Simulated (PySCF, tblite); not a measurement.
Isomers of C2H8N2O2Si2, one GFN2-xTB conformer each. Single-point energies are computed at PBE0/pcSseg-1 (PySCF, gas phase, no added dispersion term), electronic only.

| SMILES | GFN2-xTB relative energy (kJ/mol) |
| --- | --- |
| O=C[Si@@H]1NC[Si@H](O)N1 | 170.5 |
| CC(=O)O[SiH]1N[SiH2]N1 | 0.0 |

Conformers: `[O:1]=[CH:2][Si@@H:3]1[NH:4][CH2:5][Si@H:6]([OH:7])[NH:8]1` with O1–C2–Si3–N4 -129°, C5–Si6–O7–H -59°, C2–Si3–N4–C5 -142°, Si3–N4–C5–Si6 21°, N4–C5–Si6–O7 116°, C5–Si6–N8–Si3 -14°; `[CH3:1][C:2](=[O:3])[O:4][SiH:5]1[NH:6][SiH2:7][NH:8]1` with C1–C2–O4–Si5 -179°, C2–O4–Si5–N6 171°, O4–Si5–N6–Si7 -125°, Si5–N6–Si7–N8 9°, N6–Si7–N8–Si5 -9°, O4–Si5–N8–Si7 117°.

What does PBE0/pcSseg-1 give for the same structures?

| SMILES | PBE0/pcSseg-1 E (Eh) | PBE0/pcSseg-1 (kJ/mol) | GFN2-xTB (kJ/mol) | point group |
| --- | --- | --- | --- | --- |
| CC(=O)O[SiH]1N[SiH2]N1 | -919.43447 | 0.0 | 0.0 | C1 |
| O=C[Si@@H]1NC[Si@H](O)N1 | -919.38598 | 127.3 | 170.5 | C1 |

Both levels put the same isomer lowest. As drawn, the lower has a four-membered ring and a C(=O)–O unit, which the higher lacks; the higher has an O–H bond and an Si–C bond, which the lower lacks.

Which frontier levels, dipoles and rotational constants go with these structures?

| SMILES | HOMO (eV, PBE0/pcSseg-1) | LUMO (eV) | dipole (D) | A, B, C (MHz) |
| --- | --- | --- | --- | --- |
| CC(=O)O[SiH]1N[SiH2]N1 | -7.10 | -0.09 | 1.64 | 4207, 783.7, 738.6 |
| O=C[Si@@H]1NC[Si@H](O)N1 | -6.61 | -1.49 | 2.30 | 3231, 814.3, 729.5 |

What happens when harmonic zero-point energies from GFN2-xTB frequencies are added?

```
                  SMILES  ZPE (kJ/mol)  electronic (kJ/mol)  with ZPE (kJ/mol)
  CC(=O)O[SiH]1N[SiH2]N1         280.1                  0.0                0.0
O=C[Si@@H]1NC[Si@H](O)N1         282.9                127.3              130.1
```

The zero-point energies span 2.8 kJ/mol. The order is unchanged.

Wall-clock times with 16 atoms in the input: PBE0/pcSseg-1 NMR shielding in PySCF (2 runs), 29 to 44 s each. They ran on one thread of Arm Neoverse V1. The times give a sense of scale. The hosts were shared with other jobs, which can slow a run.
